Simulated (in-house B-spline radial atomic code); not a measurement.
Checks on a self-consistent run for the lawrencium ion Lr⁶⁺, [Xe] 4f14 5d10 5f12 6s2 (6p1/2)2 (6p3/2)3. Method: Dirac-Hartree-Fock, average of the jj configuration, Fermi nucleus of rms radius 5.94651 fm. Calculated with a B-spline radial code for spherical atoms.

```csv
orbital,q,ε (Eh),<1/r>,<r²>,small-component weight
1s1/2,2,-5669.28725,152.528,0.000187019,0.16672
2s1/2,2,-1117.81566,39.694,0.00269811,0.040276
2p1/2,2,-1081.84605,39.7622,0.00180535,0.040565
2p3/2,4,-830.62401,25.9987,0.00295588,0.032466
3s1/2,2,-297.76712,14.2064,0.017572,0.014048
3p1/2,2,-281.18964,14.1319,0.0155909,0.014038
3p3/2,4,-221.12417,10.4846,0.0215625,0.011665
3d3/2,4,-195.67721,10.3661,0.015988,0.011521
3d5/2,6,-184.49330,9.72758,0.0175407,0.010971
4s1/2,2,-84.73516,6.07329,0.0797322,0.0052954
4p1/2,2,-76.92983,5.9687,0.0784066,0.0052017
4p3/2,4,-60.22485,4.75387,0.102819,0.0043422
4d3/2,4,-48.02588,4.57527,0.0995044,0.0041057
4d5/2,6,-45.09920,4.3497,0.106869,0.0039009
4f5/2,6,-29.03744,4.10683,0.0952707,0.0035312
4f7/2,8,-28.22039,4.02261,0.0986109,0.0034463
5s1/2,2,-22.82042,2.73962,0.325264,0.001831
5p1/2,2,-19.46607,2.62899,0.344845,0.0017279
5p3/2,4,-15.05615,2.17092,0.45048,0.0014008
5d3/2,4,-10.07369,1.95551,0.534972,0.0011772
5d5/2,6,-9.40379,1.86592,0.576037,0.0011025
5f5/2,5.1429,-3.74988,1.4451,0.948522,0.00070013
5f7/2,6.8571,-3.63407,1.41033,0.992043,0.00067216
6s1/2,2,-5.84025,1.188,1.46668,0.00049322
6p1/2,2,-4.68111,1.09176,1.70568,0.00042774
6p3/2,3,-3.80743,0.904405,2.29914,0.0003182
```

Electron-electron repulsion V_ee = 12960.9194 hartree.

**Question.** What total energy follows from the eigenvalues?

**Answer.** The eigenvalues count the repulsion twice, so E = Σqε - V_ee = -24737.573 - 12960.919 = -37698.493 hartree; the run printed -37698.493.

**Question.** Does the Dirac virial theorem hold?

**Answer.** For a point nucleus E = -2c²Σq·w, with w the small-component weight. Here Σq·w = 1.0017 and c = 137.0360, so the ratio E/(-2c²Σq·w) is 1.002008; the finite nucleus accounts for the departure from 1.

**Question.** What diamagnetic shielding (Lamb formula) and susceptibility (Langevin formula) do the radii give?

**Answer.** σ = (α²/3)Σq<1/r> = 973.543/(3·137.036²) = 17281 ppm, and χ = -0.79199×10⁻⁶·Σq<r²> = -29.41×10⁻⁶ cm³/mol with Σq<r²> = 37.131 bohr². Both are non-relativistic formulas without the paramagnetism of open shells; for so heavy an element the full relativistic shielding is larger by tens of per cent and can be twice as large.

The calculation behind this took 1.6 s (wall time) on one thread (processor not recorded).
